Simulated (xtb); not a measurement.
C$_{3}$H$_{5}$, charge +1, singlet, from a rough starting geometry (a state made from the parent by changing its charge); GFN2-xTB (xtb).

Here is a job for xtb.
```
$ xtb mol.xyz --gfn 2 --chrg 1 --opt vtight --json

# file mol.xyz
8

C     -0.68297479     0.45087626    -0.85974352
C      0.06387198    -0.39063676    -0.23328339
C      0.63016128    -0.15875023     0.96428400
H     -1.17705448     0.21128823    -1.87286580
H     -0.90867783     1.45360496    -0.43975682
H      0.31585688    -1.46223267    -0.59398631
H      1.20202431    -0.88570936     1.61050612
H      0.48012962     0.74959898     1.45874568
```

Question: Write the output that xtb gives for this input, abridged.

Answer: 
```
   ID    Z sym.   atoms
    1    6 C      1-3
    2    1 H      4-8

           -------------------------------------------------
          |                Calculation Setup                |
           -------------------------------------------------

           -------------------------------------------------
          |                 G F N 2 - x T B                 |
           -------------------------------------------------

          ...................................................
          :                      SETUP                      :
          :.................................................:
          :  # basis functions                  17          :
          :  # atomic orbitals                  17          :
          :  # shells                           11          :
          :  # electrons                        16          :
          :  max. iterations                   250          :
          :  Hamiltonian                  GFN2-xTB          :
          :  restarted?                      false          :
          :  GBSA solvation                  false          :
          :  PC potential                    false          :
          :  electronic temp.          300.0000000     K    :
          :  accuracy                    1.0000000          :
          :  -> integral cutoff          0.2500000E+02      :
          :  -> integral neglect         0.1000000E-07      :
          :  -> SCF convergence          0.1000000E-05 Eh   :
          :  -> wf. convergence          0.1000000E-03 e    :
          :  Broyden damping             0.4000000          :
          :  net charge                          1          :
          :  unpaired electrons                  0          :
          ...................................................

 iter      E             dE          RMSdq      gap      omega  full diag
   1     -8.5367146 -0.853671E+01  0.656E+00    2.42       0.0  T
   2     -8.5541935 -0.174789E-01  0.391E+00    1.60       1.0  T
   3     -8.5346138  0.195798E-01  0.176E+00    1.57       1.0  T
   4     -8.5474085 -0.127947E-01  0.993E-01    1.40       1.0  T
   5     -8.5566665 -0.925802E-02  0.125E-01    1.44       1.0  T
   6     -8.5567555 -0.890200E-04  0.523E-02    1.46       1.0  T
   7     -8.5567550  0.522654E-06  0.138E-02    1.45       2.6  T
   8     -8.5567561 -0.116773E-05  0.294E-03    1.46      12.0  T
   9     -8.5567562 -0.351279E-07  0.647E-04    1.46      54.6  T
[...]
         :: total energy              -8.376606129954 Eh    ::
 * total energy  :    -8.3766061 Eh     change       -0.7676348E-10 Eh
 * total energy  :    -8.3941088 Eh     change       -0.1750269E-01 Eh
 * total energy  :    -8.3959846 Eh     change       -0.1875823E-02 Eh
 * total energy  :    -8.3962151 Eh     change       -0.2304782E-03 Eh
 * total energy  :    -8.3962899 Eh     change       -0.7478323E-04 Eh
 * total energy  :    -8.3962933 Eh     change       -0.3379582E-05 Eh
 * total energy  :    -8.3962992 Eh     change       -0.5944432E-05 Eh
 * total energy  :    -8.3963016 Eh     change       -0.2397544E-05 Eh
 * total energy  :    -8.3963031 Eh     change       -0.1486103E-05 Eh
 * total energy  :    -8.3963035 Eh     change       -0.4185040E-06 Eh
 * total energy  :    -8.3963036 Eh     change       -0.7380493E-07 Eh
   *** GEOMETRY OPTIMIZATION CONVERGED AFTER 11 ITERATIONS ***
         :: total energy              -8.396303600453 Eh    ::
[...]
     1   6 C        2.849     0.044    27.012     8.518
     2   6 C        2.886     0.032    27.281     8.563
     3   6 C        2.849     0.044    27.012     8.518
     4   1 H        0.925     0.185     1.181     1.699
     5   1 H        0.925     0.177     1.224     1.730
     6   1 H        0.925     0.158     1.340     1.810
     7   1 H        0.925     0.185     1.181     1.699
     8   1 H        0.925     0.177     1.224     1.730

 Mol. C6AA /au·bohr⁶  :        447.575993
 Mol. C8AA /au·bohr⁸  :      10659.370919
 Mol. α(0) /au        :         34.268398

Wiberg/Mayer (AO) data.
largest (>0.10) Wiberg bond orders for each atom

 ---------------------------------------------------------------------------
     #   Z sym  total        # sym  WBO       # sym  WBO       # sym  WBO
 ---------------------------------------------------------------------------
     1   6 C    3.730 --     2 C    1.509     4 H    0.950     5 H    0.947
                             3 C    0.310
     2   6 C    3.959 --     3 C    1.509     1 C    1.509     6 H    0.938
     3   6 C    3.730 --     2 C    1.509     7 H    0.950     8 H    0.947
                             1 C    0.310
     4   1 H    0.966 --     1 C    0.950
     5   1 H    0.969 --     1 C    0.947
     6   1 H    0.975 --     2 C    0.938
     7   1 H    0.966 --     3 C    0.950
     8   1 H    0.969 --     3 C    0.947
 ---------------------------------------------------------------------------

Topologies differ in total number of bonds
Writing topology from bond orders to xtbtopo.mol

molecular dipole:
                 x           y           z       tot (Debye)
 q only:       -0.036       0.087       0.051
   full:       -0.042       0.120       0.066       0.365
molecular quadrupole (traceless):
                xx          xy          yy          xz          yz          zz
 q only:       -2.016      -2.615      -0.819       5.169      -0.577       2.835
  q+dip:       -3.256      -3.631       0.129       6.279       0.170       3.127
   full:       -1.841      -2.415      -0.812       4.811      -0.575       2.653

optimized geometry written to: xtbopt.xyz

           -------------------------------------------------
          | TOTAL ENERGY               -8.396303600453 Eh   |
          | GRADIENT NORM               0.000077566127 Eh/α |
          | HOMO-LUMO GAP               1.895007949688 eV   |
           -------------------------------------------------

normal termination of xtb
```
